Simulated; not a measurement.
Highest harmonic wavenumber: PBE against B3LYP (VWN5) for 9 species with Si–H bonds (cm⁻¹; each level at its own relaxed geometries; where no basis is named, def2-TZVP; DFT functionals carry a dispersion term only where D3 is named).

| species | quantity | PBE |
|---|---|---|
| [H9Si4]+, singlet | highest mode | 2221 |
| F2H2Si3, F[Si]1(F)[SiH]=[SiH]1 (C2v), singlet | highest mode | 2093 |
| F2H6Si3 (SMILES F[SiH2][Si@@H](F)[SiH3]), singlet | highest mode | 2180 |
| H8Si5, [SiH3][Si@@H]1[SiH]=[SiH][SiH2]1 (C1), singlet | highest mode | 2168 |
| Cl2H2O2Si2 (SMILES Cl[Si]1(Cl)O[SiH2]O1), singlet | highest mode | 2212 |
| F2H4OSi2 (SMILES F[SiH2]O[SiH2]F), singlet | highest mode | 2219 |
| neopentasilane (SMILES [SiH3][Si]([SiH3])([SiH3])[SiH3]), singlet | highest mode | 2164 |
| [H8NSi3]+, singlet | highest mode | 2280 |
| ClH5OSi2 (SMILES [SiH3]O[SiH2]Cl), singlet | highest mode | 2211 |

Task: In which direction, and by how much, should these PBE values differ from B3LYP (VWN5)?

Result: Over these rows PBE lies above B3LYP (VWN5) in 0 and below it in 9. Mean signed difference -64.2 cm⁻¹ (median -64.0), mean absolute 64.2 cm⁻¹. Range: -78 (F2H2Si3, F[Si]1(F)[SiH]=[SiH]1 (C2v), singlet) to -55 (H8Si5, [SiH3][Si@@H]1[SiH]=[SiH][SiH2]1 (C1), singlet); nearest: H8Si5, [SiH3][Si@@H]1[SiH]=[SiH][SiH2]1 (C1), singlet.

```json
[
 {"species": "F2H2Si3, F[Si]1(F)[SiH]=[SiH]1 (C2v), singlet", "quantity": "highest mode", "PBE": "2093", "B3LYP (VWN5)": "2171", "PBE − B3LYP (VWN5)": "-78"},
 {"species": "[H8NSi3]+, singlet", "quantity": "highest mode", "PBE": "2280", "B3LYP (VWN5)": "2353", "PBE − B3LYP (VWN5)": "-73"},
 {"species": "Cl2H2O2Si2 (SMILES Cl[Si]1(Cl)O[SiH2]O1), singlet", "quantity": "highest mode", "PBE": "2212", "B3LYP (VWN5)": "2282", "PBE − B3LYP (VWN5)": "-70"},
 {"species": "F2H4OSi2 (SMILES F[SiH2]O[SiH2]F), singlet", "quantity": "highest mode", "PBE": "2219", "B3LYP (VWN5)": "2284", "PBE − B3LYP (VWN5)": "-65"},
 {"species": "ClH5OSi2 (SMILES [SiH3]O[SiH2]Cl), singlet", "quantity": "highest mode", "PBE": "2211", "B3LYP (VWN5)": "2275", "PBE − B3LYP (VWN5)": "-64"},
 {"species": "[H9Si4]+, singlet", "quantity": "highest mode", "PBE": "2221", "B3LYP (VWN5)": "2283", "PBE − B3LYP (VWN5)": "-62"},
 {"species": "F2H6Si3 (SMILES F[SiH2][Si@@H](F)[SiH3]), singlet", "quantity": "highest mode", "PBE": "2180", "B3LYP (VWN5)": "2236", "PBE − B3LYP (VWN5)": "-56"},
 {"species": "neopentasilane (SMILES [SiH3][Si]([SiH3])([SiH3])[SiH3]), singlet", "quantity": "highest mode", "PBE": "2164", "B3LYP (VWN5)": "2221", "PBE − B3LYP (VWN5)": "-56"},
 {"species": "H8Si5, [SiH3][Si@@H]1[SiH]=[SiH][SiH2]1 (C1), singlet", "quantity": "highest mode", "PBE": "2168", "B3LYP (VWN5)": "2223", "PBE − B3LYP (VWN5)": "-55"}
]
```

Modes are matched by rank, not by symmetry. B3LYP (VWN5) is itself an approximate functional, so these are differences between two approximations. How the rows were picked: each rests on the lowest structure that B3LYP (VWN5) found for a species, here main-group singlets alone with hydrogen on one element at most, and only if it has the bonds drawn (isomer and cluster sets apart). 12 such values of this class stand on points that pass the checks (modes over 15 cm⁻¹, clear bonding, no singlet with degenerate open orbitals and, where defined, T1 under 0.022 for singlets or 0.03 for open shells and <S²> within 0.1 of the pure value); species with a large T1 in CCSD(T) are not taken. For 11 of them PBE reaches like points (same bonds, angles within 12°, torsions within 30°, angle sums at three-coordinate atoms within 8°) that pass too; the other 1 are left out, so the spread may be understated. These 9, one a species, are a random draw from those not tabulated elsewhere. Differences are taken before rounding.
